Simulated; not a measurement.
Reactions of GaH₆PSi (`P[SiH2][GaH2]`).

Program: an electronic-structure code. Geometries: PBE0-D4/def2-TZVP. ΔE: electronic, gas phase. CCSD(T)/CBS is the MP2 limit (def2-TZVPP, def2-QZVPP) plus CCSD(T) − MP2 in def2-TZVPP, frozen cores. This one scheme is used for every species, atoms too. No spin–orbit coupling; open shells (•) take unrestricted orbitals. Spin–orbit coupling would lower the free atoms: a little for Si; clearly for Ga. Bonds to Ga are less sure, by a few kJ/mol each and by 10 to 20 or more in all where they break to atoms, as the def2 sets lack core-valence functions. Scalar relativity is left out up to krypton. Each species was taken in one conformer, which may not be the lowest.

| reaction | CCSD/CBS(def2) (eV) | CCSD(T)/CBS(def2) (eV) |
| --- | --- | --- |
| `P[SiH2][GaH2]` + `C#C[SiH3]` → `C#C[SiH2]P` + `[SiH3][GaH2]` | 0.02 | 0.02 |
| `P[SiH2][GaH2]` + `C1N[SiH2]1` → `PN1C[SiH2]1` + `[SiH3][GaH2]` | 0.27 | 0.29 |
| `P[SiH2][GaH2]` → `[PH2][GaH2]` + `[SiH2]` | 2.27 | 2.32 |
| `P[SiH2][GaH2]` + HCl → `P[SiH2]Cl` + `[GaH3]` | -0.75 | -0.73 |
| `P[SiH2][GaH2]` + CH₃OH → `C[O][GaH2]` + `[SiH3]P` | -0.51 | -0.52 |
| `P[SiH2][GaH2]` → Ga• + 6 H• + P• + Si• | 23.54 | 23.78 |
| `P[SiH2][GaH2]` + H–F → `F[SiH2][GaH2]` + PH₃ | -1.00 | -0.94 |
| `P[SiH2][GaH2]` + `N=C=N` → `N=C=N[SiH2][GaH2]` + PH₃ | -0.50 | -0.47 |

Largest T1 diagnostic: 0.017, for `N=C=N`.

Wall-clock times of runs on species here (2 to 10 atoms): PBE0-D4/def2-TZVPP single point (19 runs), 0.15 to 6.5 s each on 2 to 4 threads; PBE0-D4/def2-TZVP vibrational analysis (19 runs), 0.9 s to 3.1 min each on 2 to 4 threads, plus one NVIDIA H100 GPU for one of the runs. They ran on various AMD EPYC, Arm Neoverse and Intel Xeon processors (where recorded). Some hosts and some GPUs were shared with other jobs. The program was a development build.
